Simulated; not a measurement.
`C[SiH2][Si](F)(F)F` + `[NH2][ZnH]` → `C[SiH2][NH][ZnH]` + `F[SiH](F)F` at 500 K and 1 bar (cleavage of the Si–Si bond).

Calculated with an electronic-structure code (gas phase, PBE0-D4/def2-TZVP geometries, no zero-point term in ΔE). CCSD(T)/CBS is the MP2 limit (def2-TZVPP, def2-QZVPP) plus CCSD(T) − MP2 in def2-TZVPP, frozen cores. Scalar relativity is left out up to krypton. One conformer a species, not always the lowest.

```tsv
species	CCSD(T)/CBS energy (Eh)	H − E (kJ/mol)	S (J/(mol·K))
`C[SiH2][Si](F)(F)F`	-918.81998	223.1	466.6
`[NH2][ZnH]`	-1834.88092	106.3	294.3
`C[SiH2][NH][ZnH]`	-2164.46335	247.7	425.8
`F[SiH](F)F`	-589.26725	75.7	315.5
```

H − E and S are ideal-gas, rigid-rotor, harmonic terms from PBE0-D4/def2-TZVP, for one conformer and one mirror image of each species. 1 Eh = 2625.50 kJ/mol, R = 8.31446 J/(mol·K).

By hand: ΔE, ΔH, ΔS and ΔG.

ΔE = (-2164.46335) + (-589.26725) − (-918.81998) − (-1834.88092) = -0.02970 Eh = -78.0 kJ/mol. Δ(H − E) = 247.7 + 75.7 − 223.1 − 106.3 = -6.0, so ΔH = -84.0 kJ/mol. ΔS = 425.8 + 315.5 − 466.6 − 294.3 = -19.6 J/(mol·K). ΔG = -84.0 − 500 × (-19.6)/1000 = -74.2 kJ/mol.

By hand: the equilibrium constant, and the temperature at which ΔG would vanish if ΔH and ΔS stayed fixed.

log₁₀ K = −ΔG/(RT ln 10) = 7.8. ΔG = 0 at ΔH/ΔS = 4286 K, far beyond where these terms or the molecules hold.

ΔH outweighs TΔS. A doubt of 5 kJ/mol in ΔE shifts log₁₀ K by 0.5 here. Other conformers and mirror images would add mixing entropy, several J/(mol·K) or more a flexible species. Modes under 60 cm⁻¹, often nearly free rotors, make the harmonic entropy too high. These are equilibria of isolated gas molecules and say nothing of rates. Largest T1 diagnostic: 0.016 (customary marks: 0.02 for closed shells, 0.045 for open ones).

Wall times of runs on species here (5 to 11 atoms): PBE0-D4/def2-TZVPP single point (4 runs), 1.3 to 4 s each; MP2/def2-QZVPP single point (2 runs), 6.5 to 32 s each; PBE0-D4/def2-TZVP relaxation (4 runs), 9 to 52 s each; PBE0-D4/def2-TZVP vibrational analysis (4 runs), 24 s to 4.8 min each; CCSD(T)/def2-TZVPP single point (2 runs), 25 s to 4.2 min each. They ran on 2 to 4 threads of Intel Xeon Platinum 8488C (where recorded). Some hosts were shared, so the times are rough. The program was a development build.
